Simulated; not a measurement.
Results of a calculation; reference values are marked as such.
The caesium ion Cs10+, 45 electrons, occupied as [Kr] 4d9.

Level of theory: Dirac Kohn-Sham, LDA (Slater exchange, Perdew-Wang correlation), spin-unpolarised, spherical densities, point nucleus; open shells fill j = l - 1/2 first (a radial shooting solver on a logarithmic mesh with Libxc functionals).

Energy parts (eV):
total: -211052.91
kinetic: 224749.47
electron-nucleus: -506200.33
Hartree: 75329.60
exchange-correlation: -4931.66

Orbitals (lengths in bohr, moments of r in powers of bohr; <r^-3> diverges for s and p1/2; r(90%) holds 90 % of the orbital's charge):
\begin{tabular}{lrrrrrr}
orbital & occ. & eigenvalue (eV) & r(90%) & <r^-3> & <r^2> & small-component weight \\ \hline
1s1/2 & 2 & -35896.90 & 0.0470 & - & 0.0009264 & 4.11e-02 \\
2s1/2 & 2 & -5765.715 & 0.173 & - & 0.01479 & 8.85e-03 \\
2p1/2 & 2 & -5436.545 & 0.154 & - & 0.01089 & 8.89e-03 \\
2p3/2 & 4 & -5084.625 & 0.162 & 5921 & 0.01217 & 8.41e-03 \\
3s1/2 & 2 & -1323.630 & 0.439 & - & 0.1022 & 2.66e-03 \\
3p1/2 & 2 & -1185.890 & 0.434 & - & 0.09686 & 2.61e-03 \\
3p3/2 & 4 & -1118.344 & 0.451 & 1163 & 0.1047 & 2.47e-03 \\
3d3/2 & 4 & -875.5301 & 0.425 & 188.4 & 0.08690 & 2.36e-03 \\
3d5/2 & 6 & -861.1577 & 0.430 & 173.1 & 0.08915 & 2.32e-03 \\
4s1/2 & 2 & -372.3419 & 0.986 & - & 0.5313 & 8.15e-04 \\
4p1/2 & 2 & -322.3033 & 1.03 & - & 0.5695 & 7.56e-04 \\
4p3/2 & 4 & -307.8654 & 1.07 & 249.7 & 0.6108 & 7.15e-04 \\
4d3/2 & 4 & -225.4489 & 1.18 & 33.69 & 0.7230 & 5.90e-04 \\
4d5/2 & 5 & -222.9208 & 1.19 & 30.77 & 0.7380 & 5.80e-04 \\
\end{tabular}

The highest occupied level is 4d5/2 at -222.92 eV. Summed over all electrons, <r^2> = 13.03 bohr^2, which gives a Langevin (diamagnetic) susceptibility term of -10.3 x 10^-6 cm^3/mol.

Time and hardware: the run behind this took 0.14 s on one thread (processor not recorded).
